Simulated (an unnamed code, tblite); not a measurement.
Species of one formula, C$_{15}$H$_{24}$N$_{3}$O$_{3}$V (triplet), each relaxed with PBE-D4/def2-SVP in the unnamed code.

The xTB rows come from tblite. Correlated methods freeze 26 core orbitals; core or outer-core shells of V are correlated, in sets that lack core-valence functions. Single mean-field runs in def2-SVP, def2-TZVP are fitted with def2-universal-jkfit.

Run but left out: HF/STO-3G (B: ⟨S²⟩ 2.38, where a pure state has 2.00).

Other spin states weren't relaxed.

A: fac-V(acnac)3 (C₁₅H₂₄N₃O₃V)

B: mer-V(acnac)3 (C₁₅H₂₄N₃O₃V)

Problem. Estimate their order by electronic energy at PBE0-D4/def2-TZVP, counted from the lowest.

Solution. B (0.0) < A (2.4), in kcal/mol.

Problem. Do the other levels pick the same lowest one?

Solution. All that were run do. Energies above each level's lowest (kcal/mol):

```json
{"level": "GFN1-xTB", "A": "3.3", "B": "0.0"}
{"level": "GFN2-xTB", "A": "2.7", "B": "0.0"}
{"level": "HF/def2-SVP", "A": "3.7", "B": "0.0"}
{"level": "PBE-D4/def2-SVP", "A": "1.9", "B": "0.0"}
{"level": "PBE-D4/def2-TZVP", "A": "2.0", "B": "0.0"}
{"level": "BLYP-D4/def2-TZVP", "A": "2.1", "B": "0.0"}
{"level": "r2SCAN-D4/def2-TZVP", "A": "2.2", "B": "0.0"}
{"level": "PBE0-D4/def2-SVP", "A": "2.3", "B": "0.0"}
{"level": "PBE0-D4/def2-TZVP", "A": "2.4", "B": "0.0"}
{"level": "RPA@PBE/def2-SVP", "A": "2.2", "B": "0.0"}
{"level": "MP2/def2-SVP", "A": "2.8", "B": "0.0"}
```
Point groups (tolerance 0.1 Å): A not assigned, B not assigned. A and B have the same bonds, so they are conformers or stereoisomers.

Timing (inputs of 46 atoms), on AMD EPYC 7R13 plus one NVIDIA H100 GPU, for example: r2SCAN-D4/def2-TZVP single point in the unnamed code (2 runs), 14 to 15 s each on one NVIDIA H100 GPU, with 2 threads. The hosts and some GPUs were shared, so the times are rough. The unnamed code was a development build.
